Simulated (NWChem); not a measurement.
Species: InAsH$_{4}$F$_{2}$; SMILES of its parts [AsH3].[F][InH][F]

```xyz
8

In    -0.0079    -1.0364     0.2331
H     -0.2562    -1.6230     1.8100
F      1.6059    -1.3805    -0.8324
F     -1.4775    -0.5811    -1.0207
As     0.0596     1.7901    -0.0920
H     -1.2651     2.4719     0.1397
H      0.1855     2.0744    -1.5648
H      0.9539     2.9013     0.4155
```
Atoms are numbered in this order, from 1.

Computed with NWChem. STO-3G and 3-21G are far too small for this property and stand as cheap habits. The geometry was optimised at PBE0/def2-SVP (def2 core potentials past Kr). No frequency run checked for a minimum. Field at 589 nm.

Problem. Predict the results for B3LYP/STO-3G (all-electron, non-relativistic). Quantities: isotropic polarisability (bohr³); anisotropy (bohr³).

Solution. 
```yaml
isotropic polarisability (bohr³): 33.7
anisotropy (bohr³): 13.1
```
